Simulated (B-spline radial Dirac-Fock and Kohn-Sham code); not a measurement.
# The Es-like isoelectronic sequence (99 electrons), Z = 99 to 103

Calculated with an atomic code on a B-spline grid, using Dirac-Fock (average of configuration) total-energy differences with a finite nucleus, the Breit interaction including its frequency dependence, and self-energy and vacuum-polarisation corrections. Binding energies in eV, tabulated ground configurations. No correlation.

```csv
ion,configuration,2p1/2,3d3/2,5p1/2,5d5/2,outermost level,NIST ionisation energy
Es,[Rn] 5f11 7s2,25868.7,4623.4,361.8,138.4,5.26 (7s),6.3684
Fm⁺,[Rn] 5f12 7s1,?,?,?,?,?,?
Md²⁺,[Rn] 5f13,27457.8,4911.3,409.1,165.1,24.12 (5f),24.3 ± 0.4
No³⁺,[Rn] 5f13,28294.5,5069.1,444.0,188.4,41.73 (5f),41.5 ± 0.4
Lr⁴⁺,[Rn] 5f13,29155.3,5231.2,481.5,213.6,61.20 (5f),56 ± 1.9
```

Question: Fill in the row of Fm⁺.

Answer: 2p1/2 26652.4, 3d3/2 4765.8, 5p1/2 384.6, 5d5/2 151.1, outermost 11.53 (7s), NIST 12.4 ± 0.4 eV.

NIST's values are for the lowest levels; a dash marks a value that is missing or belongs to another shell. Their kind here: measured, semi-empirical, theoretical. Where a p, d or f shell is open in either ion the computed value averages over both j values and all terms, while the table refers to the lowest levels; that difference holds spin-orbit splitting (largest in heavy or highly charged ions), term energies where several electrons share open shells, and correlation, and it can reach 10 % or more.
